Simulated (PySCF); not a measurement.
Spectrum to structure. Theory: TDDFT wB97X-D/def2-SVPD, vertical, gas phase, core orbitals frozen in the response in PySCF 2.14.0, density-fitted response routines. Geometries: PBE0-D3(BJ)/def2-SVP, one conformer each. Ions are computed without counter-ions or solvent.

| state | E (eV) | λ (nm) | f |
| --- | --- | --- | --- |
| S1 | 5.49 | 225.7 | 0.109 |
| S2 | 6.68 | 185.7 | 0.243 |
| S3 | 7.42 | 167.1 | 0.0027 |
| S4 | 7.58 | 163.6 | 0.161 |
| S5 | 7.83 | 158.4 | 0.0087 |
| S6 | 7.86 | 157.8 | 0.0013 |
| S7 | 8.16 | 151.9 | 0.0002 |
| S8 | 8.37 | 148.1 | 0.062 |
| S9 | 8.62 | 143.9 | 0.015 |
| S10 | 8.68 | 142.9 | 0.0073 |

Triplets computed (Tamm–Dancoff): 3.97, 4.94, 6.09, 7.30 eV.

Problem. Which candidate is it? All have the formula [C7H10NO]+.
A. `C=Cc1occ[n+]1CC`
B. `C=CCc1coc[n+]1C`
C. `C[n+]1cocc1C1CC1`

Solution. C. Its S1 lies at 5.49 eV; the nearest of the others has S1 at 5.86 eV. S1 is HOMO→LUMO (96%). Löwdin shares by element: HOMO carbon 65% or more (atoms not listed hold the other 35%); LUMO carbon 44% or more, oxygen 21%, nitrogen 21%. At the same level the other candidates give, for their lowest levels:
- `C=CCc1coc[n+]1C`: 5.86 eV (f 0.060); 6.15 eV (f 0.071); 6.72 eV (f 0.156); 7.38 eV (f 0.117); 7.69 eV (f 0.204); HOMO -13.33, LUMO -4.09 eV
- `C=Cc1occ[n+]1CC`: 5.04 eV (f 0.436); 6.84 eV (f 0.026); 7.07 eV (f 0.108); 7.20 eV (f 0.009); 7.70 eV (f 0.083); HOMO -13.58, LUMO -4.77 eV

Conformer computed: `[CH3:1][n+:2]1[cH:3][o:4][cH:5][c:6]1[CH:7]1[CH2:8][CH2:9]1`: C5–C6–C7–C8 40°.

Time and hardware: 3 timed runs behind this (TDDFT wB97X-D/def2-SVPD; inputs of 19 atoms) took 77 s to 5.7 min of wall time each, on one thread of Arm Neoverse V1 (where recorded). Some hosts were shared with other jobs, which can slow a run.
